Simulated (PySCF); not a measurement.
Species: C₉H₇N.
Structure used (PBE0-D3(BJ)/def2-SVP), in Å, numbered top down from 1:
```
atom  x, y, z in Å
C1     3.2233    3.9493    2.1960
C2     2.8361    2.8841    1.7541
C3     2.4015    1.6832    1.2548
C4     2.0168    0.6170    0.8109
C5     1.5551   -0.6599    0.2739
N6     0.1491   -0.6865   -0.0505
C7    -0.3942   -0.2819   -1.2418
C8    -1.7650   -0.3594   -1.1350
C9    -2.0593   -0.8180    0.1785
C10   -0.8571   -1.0032    0.8242
H11    3.5633    4.8907    2.5871
H12    1.7651   -1.4629    0.9995
H13    2.1317   -0.9067   -0.6329
H14    0.2420    0.0287   -2.0682
H15   -2.4796   -0.1211   -1.9205
H16   -3.0446   -1.0023    0.6024
H17   -0.6325   -1.3352    1.8359
```

Linear response at CAM-B3LYP/def2-SVPD (PySCF, frozen core in the response, non-relativistic).

Static isotropic polarisability: 115.66 au (17.14 Å³), principal values 90.3, 90.9, 165.9 au.

Task: What is the polarisability at 1064 nm and at the sodium D line?

Result: 117.19 au at 1064 nm (+1.3 %), 120.92 au at 589.3 nm (+4.5 %). The rise at 589.3 nm is 3.43 times that at 1064 nm; a pure ω² law gives 3.26. The lowest singlet lies at 269 nm, shorter than both wavelengths.

Task: What is the isotropic C6 coefficient between two such molecules, C6 = (3/π)∫α(iω)² dω?

Result: 4640 au (Eh·bohr⁶) by a ten-point quadrature over imaginary frequencies, which is 2770 eV·Å⁶ or 267 J·nm⁶/mol.

Task: Which effective excitation energy ω̄ makes London's formula C6 = (3/4)α²ω̄ exact here?

Result: ω̄ = 4·C6/(3α²) = 0.462 Eh = 12.6 eV. A one-pole form α(ω) = α/(1 − ω²/ω̄²) fitted to the 1064 nm value gives 10.2 eV.

Task: What molar refraction at the D line follows from R = (4π/3)·N_A·α′, with α′ the polarisability volume?

Result: α′ = 17.92 Å³ gives R = 45.20 cm³/mol, for isolated, non-vibrating species.

Task: What n − 1 at the D line would an ideal gas of it have at 273.15 K and 1 atm (2.6868 × 10¹⁹ cm⁻³), by n − 1 = 2π·N·α′?

Result: 30.25 × 10⁻⁴, a formal value whether or not that pressure can be reached.

Task: What three-body coefficient follows from the one-pole estimate C9 = (3/4)·α·C6?

Result: 402000 au. This is an estimate from the two numbers above, not a computed integral.

Task: The lowest 6 singlets have (eV, f): 4.60, 0.000; 4.86, 0.001; 4.92, 0.000; 5.44, 0.007; 5.76, 0.023; 6.12, 0.115. What share of the static polarisability do they carry in the sum over states α = Σ f/ω²?

Result: 2.99 au, 2.6 % of α; the largest term, 2.28 au, is that of the state at 6.12 eV. Their oscillator strengths add up to 0.15. Higher states carry the rest.

Task: How anisotropic is the static polarisability, by Δα² = ½[(α1 − α2)² + (α2 − α3)² + (α3 − α1)²]?

Result: Δα = 75.3 au, or 0.65 of the isotropic value.

Task: How many electrons N does the Slater–Kirkwood formula C6 = (3/4)·√N·α^(3/2) need to give this C6?

Result: N = (4·C6/3)²/α³ = 24.7; the species has 68 electrons in all.

Time: 55 s of wall time. Hardware: an x86-64 server with one thread, shared host. This is the whole response run at CAM-B3LYP/def2-SVPD, SCF included.

One conformer stands for the species.
